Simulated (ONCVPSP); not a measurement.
## Cutoff test, cadmium, ONCV

ONCVPSP 4.0.1 input, shortened (lines: element, Z, core and valence counts, functional; n l f; lmax; l rc ep ncon nbas qcut; lloc lpopt rc5 dvloc0; l nproj debl; icmod fcfact rcfact), PBEsol, fully relativistic:

```
  Cd 48.00    7    4  -116133      upf
    1    0    2.00
    2    0    2.00
    2    1    6.00
    3    0    2.00
    3    1    6.00
    3    2   10.00
    4    0    2.00
    4    1    6.00
    4    2   10.00
    5    0    1.75
    5    1    0.25
    2
    0    2.45    0.00    4    8    3.20
    1    1.55    0.00    4    7    8.10
    2    1.45    0.00    4    8    9.60
    4    5    1.20    0.00
    0    1    2.50
    1    3    2.90
    2    1    2.00
    2    0.65    0.70
```

Open shells are filled in proportion to 2j + 1.

Question: For each optimised wave give the share of its norm inside rc, the residual kinetic energy above qcut (Ha) and the cutoffs (Ha) for errors of 10, 1, 0.1 and 0.01 mHa per electron.

Answer:

```tsv
wave	norm inside rc	residual KE	10 mHa	1 mHa	0.1 mHa	0.01 mHa
5s	0.405	3.0e-04	2.8	4.4	9.5	26.8
4p j=3/2	0.937	2.1e-07	16.3	20.7	24.3	27.2
5p j=3/2	0.019	9.3e-07	10.0	14.9	18.9	22.3
p projector 3 j=3/2	0.137	6.1e-05	15.1	19.5	30.3	51.2
4p j=1/2	0.949	4.1e-07	17.6	22.2	25.9	29.2
5p j=1/2	0.022	7.6e-07	10.9	16.2	20.6	24.0
p projector 3 j=1/2	0.149	4.7e-05	16.2	20.9	26.0	50.6
4d j=5/2	0.680	4.8e-06	27.3	34.2	39.9	44.4
4d j=3/2	0.693	5.5e-06	27.7	34.6	40.2	44.7
```

The occupied waves need 35 Ha and 40 Ha for 1 and 0.1 mHa. Note: ghosts flagged at negative energy: s at -178.2 eV; no localised positive-energy state flagged. A true bound ghost makes a file unfit for plane-wave use. 1 of 4 tests not solved or not reliable.

The ONCVPSP run behind this took 7.3 s of wall time on one thread (processor not recorded).
